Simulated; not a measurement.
Computed with an electronic-structure code on PBE0-D4/def2-TZVP structures; ΔE is electronic, products minus reactants. CCSD(T)/CBS is the MP2 limit (def2-TZVPP, def2-QZVPP) plus CCSD(T) − MP2 in def2-TZVPP, frozen cores. This one scheme is used for every species. Functionals use def2-TZVPP. B3LYP here is the variant with VWN-RPA as its local correlation; programs differ in this. For Ge outer-core shells are correlated without core-valence functions, which leaves a few kJ/mol of doubt a bond. Scalar relativity is left out up to krypton. One conformer a species, not always the lowest.

`[GeH3][CH]1C=N1` + `OBF` → `FB[O][GeH3]` + `C1=NC1`  (ligand exchange at a Ge–C bond)

| level | ΔE (kJ/mol) | difference from CCSD(T)/CBS |
| --- | --- | --- |
| B97M-V | -52.5 | -9.0 |
| r2SCANh-D4 | -46.7 | -3.2 |
| BHLYP-D4 | -54.6 | -11.1 |
| CAM-B3LYP-D4 | -52.0 | -8.5 |
| ωB97X-V | -50.4 | -6.9 |
| ωB97M-V | -47.5 | -4.0 |
| r2SCAN | -46.7 | -3.2 |
| B3LYP | -51.1 | -7.6 |
| r2SCAN0 | -47.9 | -4.4 |
| RPA@PBE/def2-TZVPP | -48.1 | -4.6 |
| HF/def2-SVP | -61.4 | -17.9 |
| MP2/def2-SVP | -46.0 | -2.5 |
| CCSD(T)/def2-SVP | -47.0 | -3.5 |
| MP2/def2-TZVPP | -44.9 | -1.4 |
| SCS-MP2/def2-TZVPP | -50.7 | -7.2 |
| CCSD/def2-TZVPP | -49.6 | -6.1 |
| CCSD(T)/CBS | -43.5 | 0 |

Largest T1 diagnostic among the species: 0.013.

From BLYP to BHLYP (50 % exact exchange), in def2-TZVPP and without D4, ΔE moves by −8.1 kJ/mol. At CCSD(T), def2-SVP lies −3.5 kJ/mol from the extrapolated value and def2-TZVPP −3.5 kJ/mol.

CCSD(T)/CBS has its own doubt, a few kJ/mol and more with outer-core shells, so smaller differences from it don't rank the levels.

Wall times of runs on species here (5 to 9 atoms): PBE0-D4/def2-TZVPP single point (4 runs), 1.1 to 3.9 s each; B3LYP-D4/def2-TZVPP single point (4 runs), 1.4 to 6 s each; r2SCANh-D4/def2-TZVPP single point (4 runs), 2.1 to 7 s each; wB97M-V/def2-TZVPP single point (4 runs), 4.4 to 17 s each; PBE0-D4/def2-TZVP relaxation (4 runs), 7 to 54 s each; CCSD(T)/def2-QZVPP single point, 80 s. They ran on 2 threads of Arm Neoverse V1 or Arm Neoverse V2 (where recorded). Some hosts were shared, and the program was a development build.
